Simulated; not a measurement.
Reactions of CH₆ClNOSi, SMILES `CO[SiH](N)Cl`.

Computed with an electronic-structure code on PBE0-D4/def2-TZVP structures; ΔE is electronic, products minus reactants. CBS: MP2 limit from def2 TZ/QZ plus the TZ coupled-cluster correction, frozen cores. This one scheme is used for every species. DFT in def2-TZVPP. Elements past krypton have def2 core potentials. For Ge, I, V outer-core shells are correlated without core-valence functions, which leaves a few kJ/mol of doubt a bond. Scalar relativity is left out up to krypton. One conformer a species, not always the lowest. Close contacts that the SMILES don't draw, and that count in the energies: Al···F 2.03 Å in `N[SiH](F)[CH2][AlH2]`.

```csv
reaction,CCSD(T)/CBS(def2) (kJ/mol)
`CO[SiH](N)Cl` + `C=N` → `C=N[SiH](N)Cl` + CH₃OH,61
`CO[SiH](N)Cl` + GeH₄ → `CO[SiH](Cl)[GeH3]` + NH₃,65
`CO[SiH](N)Cl` + `C[O][Ge][O]C` → `CO[SiH](Cl)OC` + `C[O][Ge][NH2]`,?
`CO[SiH](N)Cl` + `CO[Si](C)(N)F` → `CO[SiH](C)N` + `CO[Si](N)(F)Cl`,11
`CO[SiH](N)Cl` + `FC1(S)C=N1` → `CO[Si](N)(F)Cl` + `SC1C=N1`,-225
`CO[SiH](N)Cl` + `N[SiH](F)[CH2][AlH2]` → `CO[Si@@H](N)[Si@H](N)F` + `[AlH2][CH2]Cl`,252
`CO[SiH](N)Cl` + `[NH]=[V]([Cl])([Cl])[Cl]` → `CO[SiH](Cl)Cl` + `[NH]=[V]([NH2])([Cl])[Cl]`,?
`CO[SiH](N)Cl` + `C[NH][AlH][OH]` → `CO[SiH](N)O` + `C[NH][AlH][Cl]`,-38
`CO[SiH](N)Cl` + HI → `CO[SiH](Cl)I` + NH₃,?
`CO[SiH](N)Cl` + `O[SiH2]O[SiH](O)O` → `N[SiH](O)Cl` + `CO[SiH2]O[SiH](O)O`,-3
```

Problem. Fill in the missing values. (Best estimate.)

Solution. Computed: `CO[SiH](N)Cl` + `C[O][Ge][O]C` → `CO[SiH](Cl)OC` + `C[O][Ge][NH2]`: -17.8 kJ/mol; `CO[SiH](N)Cl` + `[NH]=[V]([Cl])([Cl])[Cl]` → `CO[SiH](Cl)Cl` + `[NH]=[V]([NH2])([Cl])[Cl]`: -0.9 kJ/mol; `CO[SiH](N)Cl` + HI → `CO[SiH](Cl)I` + NH₃: -18.5 kJ/mol.

Largest T1 diagnostic: 0.030, for `[NH]=[V]([NH2])([Cl])[Cl]`, so its coupled-cluster energy is less sure.

Wall-clock times of runs on species here (2 to 16 atoms): PBE0-D4/def2-TZVPP single point (29 runs), 0.35 to 16 s each on 2 to 4 threads, plus one NVIDIA H100 GPU for 6 of the runs; PBE0-D4/def2-TZVP vibrational analysis (21 runs), 3.6 s to 4.9 min each on 2 to 4 threads, plus one NVIDIA H100 GPU for one of the runs. They ran on various AMD EPYC and Arm Neoverse processors (where recorded). Some hosts and some GPUs were shared, and the program was a development build.
